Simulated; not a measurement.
System: C₃H₆Cl₂Si, net charge 0, singlet state. SMILES: C(C[SiH3])=C(Cl)Cl
Structure (B3LYP-D3(BJ)/def2-TZVP minimum search):
```
C
H 1 1.0909
H 1 1.0926 2 107.73
C 1 1.4897 2 111.34 3 120.74
C 4 1.3286 1 126.01 2 26.12
H 4 1.0833 5 116.28 1 -177.46
Cl 5 1.7334 4 122.58 6 0.80
Cl 5 1.7336 4 123.17 6 -179.14
Si 1 1.8968 2 108.18 3 -116.72
H 9 1.4791 1 109.66 2 -61.18
H 9 1.4819 10 109.12 1 119.94
H 9 1.4827 10 109.66 11 119.40
```
Charge 0, spin multiplicity 1.

Quantity: atomisation energy (electronic, to ground-state atoms); the coupled-cluster value holds the core correlation from cc-pwCVTZ, in kJ/mol. Valence correlation only, unless marked. UHF or UKS for open shells. No spin-orbit coupling. Non-relativistic. CBS(X,Y): correlation extrapolated as X^-3; Hartree-Fock from the larger set.

Level to compare with: CCSD(T)/CBS(cc-pV(T+d)Z,cc-pV(Q+d)Z) plus the core term, 4310.4 kJ/mol. It is a level with limits of its own, and the differences hold the functionals' basis error too.

Question: Rank these functionals by how close they come to CCSD(T)/CBS(cc-pV(T+d)Z,cc-pV(Q+d)Z), closest first: r2SCANh/def2-TZVPD; CAM-B3LYP/def2-TZVPD; PBE/def2-TZVPD; LC-wPBE/def2-TZVPD.

Answer: r2SCANh/def2-TZVPD (hybrid meta-GGA, 4283.9 kJ/mol, difference -26.5), LC-wPBE/def2-TZVPD (range-separated hybrid, 4267.0 kJ/mol, difference -43.4), CAM-B3LYP/def2-TZVPD (range-separated hybrid, 4261.4 kJ/mol, difference -49.0), PBE/def2-TZVPD (GGA, 4366.2 kJ/mol, difference 55.8)
